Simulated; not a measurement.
Consider the substitution at a C–Al bond: `[CH3][AlH][CH3]` + `[NH2][In]([NH2])[OH]` → `C[O][In]([NH2])[NH2]` + `[CH3][AlH2]`.

Program: an electronic-structure code. Geometries: PBE0-D4/def2-TZVP. ΔE: electronic, gas phase. CBS: MP2 limit from def2 TZ/QZ plus the TZ coupled-cluster correction, frozen cores. This one scheme is used for every species. Functionals use def2-TZVPP. Elements past krypton have def2 core potentials. For In outer-core shells are correlated without core-valence functions, which leaves a few kJ/mol of doubt a bond. One conformer a species, not always the lowest.

CCSD(T)/CBS gives +1.11 eV.

Problem. Another level gave +1.02 eV. Which?
A. r2SCAN0/def2-TZVPP
B. CCSD/def2-TZVPP
C. BLYP-D4/def2-TZVPP
D. RPA@PBE/def2-TZVPP

Solution. C. BLYP-D4 1.02, RPA@PBE/def2-TZVPP 0.97, r2SCAN0 1.12, CCSD/def2-TZVPP 1.06 eV.

Largest T1 diagnostic among the species: 0.015.

In def2-TZVPP, CCSD(T) changes the Hartree–Fock value by +0.14 eV (the triples alone add +0.01 eV) and MP2 changes it by +0.22 eV. Leaving LDA and LC-ωPBE aside and taking each functional with its dispersion term where it has one, the values, not all of them listed here, spread over 0.12 eV, from B97M-V to PBE-QIDH. At CCSD(T), def2-SVP lies −0.28 eV from the extrapolated value and def2-TZVPP −0.04 eV.

CCSD(T)/CBS has its own doubt, a few kJ/mol and more with outer-core shells, so smaller differences from it don't rank the levels.

Wall times of runs on species here (7 to 12 atoms): BLYP-D4/def2-TZVPP single point (4 runs), 1.4 to 8.5 s each; CCSD(T)/def2-TZVPP single point (4 runs), 6 s to 7.2 min each. They ran on 2 to 4 threads of AMD EPYC or Arm Neoverse V1 (where recorded). Some hosts were shared, and the program was a development build.
